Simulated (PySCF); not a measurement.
H$_{5}$ClGeSSi (SMILES Cl[SiH2][S][GeH3]), singlet, geometry from GFN2-xTB; PBE0/6-31G, C-PCM(2-propanol) in PySCF.

Here is a job for PySCF.
```python
from pyscf import gto, scf, dft, solvent

mol = gto.M(
    atom='''
Si    1.835360    0.319183   -0.150067
Cl    1.101424    0.503616    1.720090
S     0.235562   -0.211550   -1.483965
Ge   -1.489236   -0.297032   -0.098895
H     2.800904   -0.766910   -0.176245
H     2.354982    1.604970   -0.585158
H    -2.652093   -0.665366   -0.967298
H    -1.742074    1.034135    0.542839
H    -1.294401   -1.347059    0.953358
''',
    basis='6-31g',
    charge=0,
    spin=0,
    verbose=4,
)

mf = dft.RKS(mol)
mf.xc = 'pbe0'
mf = mf.PCM()
mf.with_solvent.method = 'C-PCM'
mf.with_solvent.eps = 19.264
mf.kernel()
```

Output, abridged:

```
PySCF version 2.14.0

[INPUT] verbose = 4
[INPUT] num. atoms = 9
[INPUT] num. electrons = 84
[INPUT] charge = 0
[INPUT] spin (= nelec alpha-beta = 2S) = 0
[INPUT] symmetry False subgroup None
[INPUT] Mole.unit = angstrom
[INPUT] Symbol           X                Y                Z      unit          X                Y                Z       unit  Magmom
[INPUT]  1 Si     1.835360000000   0.319183000000  -0.150067000000 AA    3.468327739982   0.603168453617  -0.283585530335 Bohr   0.0
[INPUT]  2 Cl     1.101424000000   0.503616000000   1.720090000000 AA    2.081389707023   0.951696311949   3.250499009603 Bohr   0.0
[INPUT]  3 S      0.235562000000  -0.211550000000  -1.483965000000 AA    0.445147665355  -0.399771561652  -2.804287428440 Bohr   0.0
[INPUT]  4 Ge    -1.489236000000  -0.297032000000  -0.098895000000 AA   -2.814248174843  -0.561309130232  -0.186884465089 Bohr   0.0
[INPUT]  5 H      2.800904000000  -0.766910000000  -0.176245000000 AA    5.292941461199  -1.449249862190  -0.333054780824 Bohr   0.0
[INPUT]  6 H      2.354982000000   1.604970000000  -0.585158000000 AA    4.450271008280   3.032953738143  -1.105788359598 Bohr   0.0
[INPUT]  7 H     -2.652093000000  -0.665366000000  -0.967298000000 AA   -5.011729426876  -1.257359512597  -1.827928300840 Bohr   0.0
[INPUT]  8 H     -1.742074000000   1.034135000000   0.542839000000 AA   -3.292042748726   1.954231925827   1.025817039733 Bohr   0.0
[INPUT]  9 H     -1.294401000000  -1.347059000000   0.953358000000 AA   -2.446063385363  -2.545572583630   1.801585518663 Bohr   0.0

nuclear repulsion = 527.73446538161
number of shells = 42
number of NR pGTOs = 248
number of NR cGTOs = 76
basis = 6-31g
ecp = {}

******** <class 'pyscf.solvent._attach_solvent.PCMRKS'> ********
method = PCMRKS
initial guess = minao
damping factor = 0
level_shift factor = 0
DIIS = <class 'pyscf.scf.diis.CDIIS'>
diis_start_cycle = 1
diis_space = 8
diis_damp = 0
SCF conv_tol = 1e-09
SCF conv_tol_grad = None
SCF max_cycles = 50
direct_scf = True
direct_scf_tol = 1e-13
XC library pyscf.dft.libxc version 7.1.2
    S. Lehtola, C. Steigemann, M. J. T. Oliveira, and M. A. L. Marques,  SoftwareX 7, 1–5 (2018)
XC functionals = pbe0
    C. Adamo and V. Barone,  J. Chem. Phys. 110, 6158 (1999)
    M. Ernzerhof and G. E. Scuseria,  J. Chem. Phys. 110, 5029 (1999)
radial grids:
    Treutler-Ahlrichs [JCP 102, 346 (1995); DOI:10.1063/1.469408] (M4) radial grids

becke partition: Becke, JCP 88, 2547 (1988); DOI:10.1063/1.454033
pruning grids: <function nwchem_prune>
grids dens level: 3
symmetrized grids: False
atomic radii adjust function: <function treutler_atomic_radii_adjust>
small_rho_cutoff = 0
******** <class 'pyscf.solvent.pcm.PCM'> (In testing) ********

WARN: PCM is an experimental feature. It is still in testing.
Features and APIs may be changed in the future.

lebedev_order = 29 (302 grids per sphere)
eps = 19.264
frozen = False
Set gradient conv threshold to 3.16228e-05
Initial guess from minao.
tot grids = 126624
PCM E_diel = -0.000562509037152671
Solvent Energy = -0.000562509037152671
init E= -3226.51119355426
  HOMO = -0.283087816643774  LUMO = -0.0386774492913133  gap/eV = 6.65074
PCM E_diel = -0.0112290535564766
Solvent Energy = -0.0112290535564766
cycle= 1 E= -3226.74163062165  delta_E= -0.23  |g|= 0.317  |ddm|= 2.83
  HOMO = -0.246201770884706  LUMO = -0.0323324474653104  gap/eV = 5.81968
PCM E_diel = -0.00302315099932471
Solvent Energy = -0.00302315099932471
cycle= 2 E= -3226.74781578994  delta_E= -0.00619  |g|= 0.314  |ddm|= 1.13
  HOMO = -0.278226688349519  LUMO = -0.0257376789444597  gap/eV = 6.87058
PCM E_diel = -0.00651850233030071
Solvent Energy = -0.00651850233030071
cycle= 3 E= -3226.7831060422  delta_E= -0.0353  |g|= 0.0236  |ddm|= 0.542
  HOMO = -0.272682979625738  LUMO = -0.0224146618371805  gap/eV = 6.81015
PCM E_diel = -0.00636017219760321
Solvent Energy = -0.00636017219760321
cycle= 4 E= -3226.78325564613  delta_E= -0.00015  |g|= 0.00705  |ddm|= 0.0458
  HOMO = -0.273958878290103  LUMO = -0.0225796037679307  gap/eV = 6.84038
PCM E_diel = -0.00640888673944418
Solvent Energy = -0.00640888673944418
cycle= 5 E= -3226.78327022807  delta_E= -1.46e-05  |g|= 0.00207  |ddm|= 0.0141
  HOMO = -0.273900948247331  LUMO = -0.0227193077871473  gap/eV = 6.83500
PCM E_diel = -0.00640607782916504
Solvent Energy = -0.00640607782916504
cycle= 6 E= -3226.78327174569  delta_E= -1.52e-06  |g|= 0.000185  |ddm|= 0.00376
  HOMO = -0.273879551186883  LUMO = -0.0226964871152937  gap/eV = 6.83504
PCM E_diel = -0.00640608627383325
Solvent Energy = -0.00640608627383325
cycle= 7 E= -3226.78327175737  delta_E= -1.17e-08  |g|= 4.58e-05  |ddm|= 0.000443
  HOMO = -0.273881527364845  LUMO = -0.022697241873598  gap/eV = 6.83507
PCM E_diel = -0.00640608302781475
Solvent Energy = -0.00640608302781475
cycle= 8 E= -3226.78327175829  delta_E= -9.16e-10  |g|= 5.77e-06  |ddm|= 0.000107
  HOMO = -0.273881246505769  LUMO = -0.0226975378867516  gap/eV = 6.83506
PCM E_diel = -0.0064060886111294
Solvent Energy = -0.0064060886111294
Extra cycle  E= -3226.78327175828  delta_E= 1.09e-11  |g|= 5.4e-06  |ddm|= 1.96e-05
converged SCF energy = -3226.78327175828
```
